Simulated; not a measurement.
Reaction (SMILES): [Li][Cl] -> [Li][Cl] as doublet, charge -1 (an electron is taken up)

Wanted: adiabatic electron affinity (0 K, with zero-point energies), in eV. Positive where the reaction releases energy. Terms: non-relativistic; six Cartesian d functions in 6-31G* and its kin unless marked 5d; no spin-orbit coupling; open shells spin-unrestricted. First-principles rows: single points at B3LYP-D3(BJ) geometries, with unscaled harmonic terms from B3LYP/6-31G* at its own minima. The spin state of an ion or metal species was assumed, not searched.

| species | coefficient | E at B3LYP/6-31G*, Eh | E at PBE0/def2-TZVPD, Eh | zero-point energy, kcal/mol |
|---|---|---|---|---|
| [Li][Cl] | +1 | -467.79605 | -467.63741 | 0.91 |
| [Li][Cl] as doublet, charge -1 | -1 | -467.81404 | -467.66010 | 0.69 |

 1 Eh = 27.2114 eV and 1 eV = 23.0605 kcal/mol.

Q: Compute it at each level from the table.

A: 
- B3LYP/6-31G*: the sum of coefficient times E is 0.01799 Eh, or 0.490 eV; the thermal terms add 0.010. Result: 0.50 eV.
- PBE0/def2-TZVPD: the sum of coefficient times E is 0.02269 Eh, or 0.617 eV; the thermal terms add 0.010. Result: 0.63 eV.
